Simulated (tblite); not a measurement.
C2F3N2O2S (charge -1).
Z-matrix (Å and degrees, GFN2-xTB geometry), rows numbered from 1:
```
N 
C   1  1.1556
N   2  1.2871  1  172.96
S   3  1.5575  2  123.46  1  -176.76
O   4  1.4409  3  117.62  2   -29.69
O   4  1.4366  3  110.48  2  -168.37
C   4  1.9090  3  104.17  2    82.97
F   7  1.3424  4  112.22  3    54.39
F   7  1.3409  4  112.78  3   -66.25
F   7  1.3420  4  111.18  3   173.85
```

All values are computed: GFN2-xTB (tblite) harmonic vibrations without scaling, gas phase. This tight-binding method is rough: wavenumbers can miss measured ones by several per cent, in bad cases by 10 to 20. One conformer, not necessarily the lowest.

Harmonic wavenumbers (cm⁻¹): 30.5, 46.4, 114.3, 119.3, 126.1, 244.9, 281.9, 295.4, 390.4, 437.5, 469.7, 474.3, 483.4, 500.8, 555.3, 647.9, 846.4, 1065.5, 1074.0, 1098.5, 1137.6, 1241.5, 1336.1, 2402.3.

A = 1746, B = 1035, C = 859.5 MHz; mass 172.963 u (most abundant isotopes); point group C1, symmetry number 1.

Q: What is the zero-point energy?

A: ½Σν̃ = 7710 cm⁻¹ = 92.23 kJ/mol.

Q: Entropy at 298.15 K, 1 bar (ideal gas, RRHO, classical rotation)?

A: Translation 173.12, rotation 124.33, vibration 129.10: S = 426.6 J/(mol K).

Q: And Cp and H(298.15 K) − H(0)?

A: Cp = 146.45 J/(mol K), of which vibrations give 113.20 (their classical limit is 24 R = 199.5); H(298.15 K) − H(0) = 28.91 kJ/mol without the zero-point energy, 18.99 from vibrations.

Q: Blend soft modes into free rotors: weight 1/[1 + (100 cm⁻¹/ν̃)⁴] for the oscillator and the rest for a rotor with moment μB/(μ + B), μ = h/(8π²ν), B = 10⁻⁴⁴ kg m². What vibrational entropy results?

A: 114.72 J/(mol K) in place of 129.10, which changes −T·S at 298.15 K by +4.29 kJ/mol.

Q: Which modes carry the vibrational entropy at 298.15 K?

A: 30.5 cm⁻¹: 24.25; 46.4 cm⁻¹: 20.77; 114.3 cm⁻¹: 13.37; 119.3 cm⁻¹: 13.02; 126.1 cm⁻¹: 12.57; 244.9 cm⁻¹: 7.39 J/(mol K); the other 18 give 37.72 together.

Q: What must be added to the electronic energy to get the Gibbs energy at 298.15 K and 1 bar?

A: ZPE + [H(298.15 K) − H(0)] − T·S = 92.23 + 28.91 − 127.18 = -6.04 kJ/mol.

Q: How do the functions run with temperature in this model?

A: 
| T (K) | S (J/(mol K)) | Cp (J/(mol K)) | H − H(0) (kJ/mol) | G − H(0) (kJ/mol) | ln q(vib) |
| --- | --- | --- | --- | --- | --- |
| 100 | 305.5 | 80.3 | 5.76 | -24.80 | 2.42 |
| 200 | 373.6 | 119.0 | 15.80 | -58.92 | 5.25 |
| 300 | 427.5 | 146.9 | 29.18 | -99.06 | 7.91 |
| 500 | 511.5 | 181.4 | 62.38 | -193.38 | 12.67 |
| 800 | 602.8 | 205.5 | 120.94 | -361.31 | 18.60 |
| 1000 | 649.6 | 213.6 | 162.92 | -486.70 | 21.92 |

q(vib) and H(0) count from the zero-point level.

Hindered rotation and anharmonicity are outside this model. Other conformers, if any are populated, would add a mixing term that is left out. The structure is chiral; the term R ln 2 for an equal mix with its mirror image is left out.

Hardware: an Arm Neoverse N1 with one thread, shared host. Cost: 0.49 s of wall time. This covers the Hessian and the dipole derivatives.
